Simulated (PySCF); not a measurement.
Isomers of C4H9FGe, one conformer each; single-point electronic energies without zero-point terms and without any empirical dispersion term.

Computed with PySCF at B3LYP/def2-SVPD, non-relativistic, each on one gas-phase PBE0-D3(BJ)/def2-SVP geometry that isn't relaxed in the solvent. The solvent is an IEF-PCM continuum (Bondi radii, 1.10 Å for H, scaled by 1.2). Specific hydrogen bonds and non-electrostatic terms are outside this model. Spin–orbit coupling is left out although an atom past zinc is present.

```csv
isomer,"relative energy, gas (kcal/mol)",dipole (D)
`F[C@H]1C[CH2][GeH2][CH2]1`,0.0,1.79
`[CH3][Ge@H]1[CH2][C@@H](F)[CH2]1`,12.3,1.40
`C[C@@H]1[GeH2][CH2][C@@H]1F`,18.6,1.79
```

How do the relative energies look in chloroform (ε = 4.711)?

| isomer | relative energy, solvent (kcal/mol) | E(solvent) − E(gas) (kcal/mol) | dipole in solvent (D) |
| --- | --- | --- | --- |
| `F[C@H]1C[CH2][GeH2][CH2]1` | 0.0 | -1.9 | 2.24 |
| `[CH3][Ge@H]1[CH2][C@@H](F)[CH2]1` | 12.4 | -1.8 | 1.72 |
| `C[C@@H]1[GeH2][CH2][C@@H]1F` | 18.8 | -1.8 | 2.26 |

The order is unchanged. Conformers: `[F:1][C@H:2]1[CH2:3][CH2:4][GeH2:5][CH2:6]1` with F1–C2–C3–C4 65°, C2–C3–C4–Ge5 35°, C3–C4–Ge5–C6 -10°, C4–Ge5–C6–C2 -16°; `[CH3:1][Ge@H:2]1[CH2:3][C@@H:4]([F:5])[CH2:6]1` with C1–Ge2–C3–C4 92°, Ge2–C3–C4–F5 -89°, C3–C4–C6–Ge2 -25°, C1–Ge2–C6–C4 -92°; `[CH3:1][C@@H:2]1[GeH2:3][CH2:4][C@@H:5]1[F:6]` with C1–C2–Ge3–C4 -142°, C2–Ge3–C4–C5 20°, Ge3–C4–C5–F6 88°, C1–C2–C5–C4 155°. The gains span 0.1 kcal/mol, the gas-phase energies 18.6 kcal/mol.

Run times: 6 timed runs behind this (TDDFT B3LYP/def2-SVPD; inputs of 15 atoms) needed 48 to 88 s of wall time each (median 53 s), on one thread (processor not recorded).
